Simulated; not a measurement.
The einsteinium ion Es+, configuration [Rn] 5f11 6f1 (not the ground configuration). Method: scalar-relativistic Kohn-Sham, SCAN, spin-polarised, spherical densities, finite nucleus; open shells are filled with parallel spins first (spin-orbit coupling, left out, can overturn this in heavy ions); meta-GGA in the generalised Kohn-Sham scheme; Fermi nuclear charge, rms radius 5.85 fm (estimated from 0.836 A^(1/3) + 0.57 fm); computed with a radial shooting solver on a logarithmic mesh with Libxc functionals.

Unscreened Slater integrals over Kohn-Sham orbitals (hartree). They are taken over the spin-up orbitals.

F0(6f,6f): 0.10137
F2(6f,6f): 0.056799
F4(6f,6f): 0.038017
F6(6f,6f): 0.028153
F0(6f,5f): 0.12704
F2(6f,5f): 0.0054529
F4(6f,5f): 0.0011562
F6(6f,5f): 0.00060253
G0(6f,5f): 0.00087173
G2(6f,5f): 0.00082673
G4(6f,5f): 0.00060278
G6(6f,5f): 0.00045848
F0(6f,6p): 0.12663
F2(6f,6p): 0.0091716
G2(6f,6p): 0.00046705
G4(6f,6p): 0.00038872
F0(6f,6s): 0.12687
G3(6f,6s): 0.00031861
F0(5f,5f): 0.80812
F2(5f,5f): 0.39578
F4(5f,5f): 0.25692
F6(5f,5f): 0.18814
F0(5f,6p): 0.62980
F2(5f,6p): 0.27285
G2(5f,6p): 0.17885
G4(5f,6p): 0.13105
F0(5f,6s): 0.73799
G3(5f,6s): 0.22785
F0(6p,6p): 0.55486
F2(6p,6p): 0.30380
F0(6p,6s): 0.61166
G1(6p,6s): 0.37333
F0(6s,6s): 0.69998

Derived for the open shells (J is the average intra-shell exchange parameter used in DFT+U). 5f: F4/F2 = 0.649, F6/F2 = 0.475, J = (286 F2 + 195 F4 + 250 F6)/6435 = 0.03269 hartree. 6f: F4/F2 = 0.669, F6/F2 = 0.496, J = (286 F2 + 195 F4 + 250 F6)/6435 = 0.004770 hartree.

The run behind this took 0.46 s of wall time on one thread (processor not recorded).
